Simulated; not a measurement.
Cost and result up the ladder for cis-WO2(fmdMe)2 (C₆H₁₄N₄O₂W) (27 atoms). The state is a singlet with charge 0. Geometry: PBE-D4/def2-SVP.

```xyz
27

W     0.592    0.710   -1.090
O     2.177    1.416   -1.131
O    -0.133    1.037   -2.633
N     0.545    0.605    1.286
C     0.991   -0.067    2.471
C    -0.325    1.577    1.267
N    -0.617    2.009    0.021
C    -1.539    3.076   -0.286
H     0.721   -1.147    2.438
H     0.550    0.366    3.398
H     2.098   -0.017    2.561
H    -0.808    2.021    2.170
H    -1.007    4.010   -0.572
H    -2.188    3.303    0.588
H    -2.189    2.792   -1.138
N     1.219   -1.286   -1.130
C     2.457   -1.974   -1.409
C     0.062   -1.892   -0.784
N    -0.921   -1.056   -0.593
C    -2.239   -1.430   -0.170
H     2.672   -2.011   -2.500
H     2.426   -3.018   -1.028
H     3.307   -1.452   -0.923
H    -0.007   -3.000   -0.667
H    -2.483   -0.971    0.814
H    -2.356   -2.534   -0.069
H    -3.004   -1.068   -0.890
```

The program on 2 threads of AMD EPYC 7R13 on a shared host and a share (18 GiB) of an NVIDIA H100 80GB HBM3. Times are rough, and most runs start from the orbitals of an earlier one. ωB97M-V/def2-TZVP serves as the yardstick here, not as an exact answer. Differences are given only for rows in sets of like size (and for xTB, whose basis is part of the method), since another set adds its own error. Binding counts from free atoms at the same level (W quintet, O triplet, N quartet, C triplet, H doublet; other spins of the atoms weren't run), without zero-point energy or a counterpoise term.

In the def2 sets W takes a core potential; there is no spin–orbit coupling. Correlated methods freeze 12 core orbitals; core or outer-core shells of W are correlated, in sets that lack core-valence functions. The rows differ in basis, and correlated rows in double-zeta sets carry the largest basis error. Single mean-field runs in def2-TZVP are fitted with def2-universal-jkfit.

Correlated methods converge slowly with the basis, most of all in double-zeta sets.

```csv
level,functions,binding energy per atom (eV),difference from ωB97M-V/def2-TZVP (eV),remarks
BHLYP-D4/def2-TZVP (with forces),496,4.17,-0.19,–
ωB97M-V/def2-TZVP,496,4.37,0.00,–
CCSD(T)/def2-SVP,270,4.17,–,test for broken spin undecided
MP2/def2-TZVP,496,4.37,0.00,test for broken spin undecided
```

Task: Estimate how long each takes.

Result: ωB97M-V/def2-TZVP 11 s; MP2/def2-TZVP 15 s; BHLYP-D4/def2-TZVP (with forces) 16 s; CCSD(T)/def2-SVP 19 s. On shared hardware such times vary by a factor of up to 3.
